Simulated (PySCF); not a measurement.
Al(F)(Vi)2, SMILES C=[CH][Al]([F])[CH]=C, singlet (PBE0/def2-SVP optimised geometry):

```
12

Al    -0.807     1.110     0.000
F     -1.592     2.584     0.000
C     -1.894    -0.496     0.000
C     -1.428    -1.679    -0.432
H     -2.946    -0.470     0.320
H     -2.049    -2.584    -0.464
H     -0.397    -1.808    -0.788
C      1.131     1.110     0.000
C      1.848     0.059     0.432
H      1.701     1.994    -0.320
H      2.946     0.064     0.464
H      1.376    -0.866     0.788
```

Level of theory: PBE0/def2-TZVP run with PySCF 2.14.0.

What are the frontier orbital energies and the dipole moment?

HOMO-2 -8.29 eV, HOMO-1 -8.10 eV, HOMO -8.04 eV, LUMO -1.42 eV, LUMO+1 -0.51 eV; dipole moment 2.24 D.

On the same geometry PBE/def2-TZVP run with PySCF gives HOMO-2 -7.17 eV, HOMO-1 -7.01 eV, HOMO -6.71 eV, LUMO -2.30 eV, LUMO+1 -1.54 eV; dipole moment 2.15 D.

Meta-Löwdin charges at PBE0/def2-TZVP: Al1 1.04, F2 -0.55, C3 -0.41, C4 -0.20, H5 0.13, H6 0.12, H7 0.11, C8 -0.41, C9 -0.20, H10 0.13, H11 0.12, H12 0.11.
